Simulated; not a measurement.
`[NH2][Cd][SH]` + `BC(=C)Br` → `[NH2][Cd][Br]` + `BC(=C)S`  (redistribution)

Program: an electronic-structure code. Geometries: PBE0-D4/def2-TZVP. ΔE: electronic, gas phase. CCSD(T)/CBS adds triple-zeta CCSD(T) − MP2 to the extrapolated MP2 energy (def2 sets, frozen cores). def2 core potentials past Kr. For Br, Cd outer-core shells are correlated without core-valence functions, which leaves a few kJ/mol of doubt a bond. Scalar relativity is left out up to krypton. Each species was taken in one conformer, which may not be the lowest.

```csv
species,HF/def2-TZVPP energy (Eh)
`[NH2][Cd][SH]`,-620.65152
`BC(=C)Br`,-2675.16307
`[NH2][Cd][Br]`,-2794.97442
`BC(=C)S`,-500.87144
```

(1) Work out ΔE.

(2) What do rigid-rotor, harmonic-oscillator terms from PBE0-D4/def2-TZVP frequencies (298.15 K, 1 bar) make of the CCSD(T)/CBS value? (Best estimate.)

Largest T1 diagnostic among the species: 0.014.

Results:

(1) ΔE = (-2794.97442) + (-500.87144) − (-620.65152) − (-2675.16307) = -0.03127 Eh = -19.6 kcal/mol. CCSD(T)/CBS gives -15.7 kcal/mol.

(2) The program gave: ΔZPE = +0.7 kcal/mol, ΔH = -15.2 kcal/mol, ΔS = -7 J/(mol·K), ΔG = -14.7 kcal/mol.

From r2SCAN to r2SCAN0 (25 % exact exchange), in def2-TZVPP and without D4, ΔE moves by −0.9 kcal/mol. Leaving LDA and LC-ωPBE aside and taking each functional with its dispersion term where it has one, the values, not all of them listed here, spread over 2.7 kcal/mol, from BHLYP-D4 to BLYP-D4. At CCSD(T), def2-SVP lies −1.9 kcal/mol from the extrapolated value and def2-TZVPP +0.8 kcal/mol.

Wall times of runs on species here (5 to 9 atoms): BLYP-D4/def2-TZVPP single point (4 runs), 1.1 to 3.2 s each; PBE0-D4/def2-TZVPP single point (4 runs), 1.2 to 4 s each; PBE0-D4/def2-TZVP relaxation (4 runs), 12 to 33 s each; PBE0-D4/def2-TZVP vibrational analysis (4 runs), 21 s to 2.5 min each. They ran on 2 to 4 threads of Arm Neoverse V1 or Arm Neoverse V2. The hosts were shared with other jobs. The program was a development build.
